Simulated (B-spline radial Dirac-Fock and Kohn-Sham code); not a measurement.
## Elastic scattering of 65.6 keV positrons by the Rf atom

The computed values come from a radial atomic solver: relativistic (Dirac) partial waves in the static field of the Dirac-Fock atom, without polarisation or absorption potentials.

Input file task.json (cfg lists n, l and occupation; rrms is the nuclear radius in fm):

```json
{"items": [{
  "Z": 104,
  "q": 0,
  "cfg": [[1, 0, 2], [2, 0, 2], [2, 1, 6], [3, 0, 2], [3, 1, 6], [3, 2, 10], [4, 0, 2], [4, 1, 6], [4, 2, 10], [4, 3, 14], [5, 0, 2], [5, 1, 6], [5, 2, 10], [5, 3, 14], [6, 0, 2], [6, 1, 6], [6, 2, 2], [7, 0, 2]],
  "A": 267,
  "rrms": 5.9532,
  "do": "elastic",
  "energies": [[65600.0, 1]],
  "theta": [0, 0.5, 1, 2, 4, 8, 12, 16, 24, 32, 45, 60, 75, 90, 105, 120, 135, 150, 165, 180]
}]}
```

Command: `python xray2_run.py task.json out`

```csv
θ (°),dσ/dΩ (Å²/sr),Sherman function
0,237,0.000
0.5,153,0.000
1,69.1,0.000
2,19.1,0.000
4,2.97,0.000
8,0.340,0.000
12,0.0897,0.001
16,0.0347,0.001
24,0.00885,0.003
32,0.00320,0.004
45,0.000953,0.006
60,0.000349,0.008
75,0.000163,0.010
90,9.07e-05,0.010
105,5.75e-05,0.010
120,4.05e-05,0.009
135,3.13e-05,0.008
150,2.62e-05,0.005
165,2.36e-05,0.003
180,2.27e-05,0.000
```

The total elastic cross section is 0.376 Å², the first transport cross section 0.00266 Å² and the second, weighted with (3/2) sin²θ, 0.00634 Å². The mean deflection is ⟨1 − cos θ⟩ = 0.00706, and 0.076 % of the collisions scatter beyond 90°.
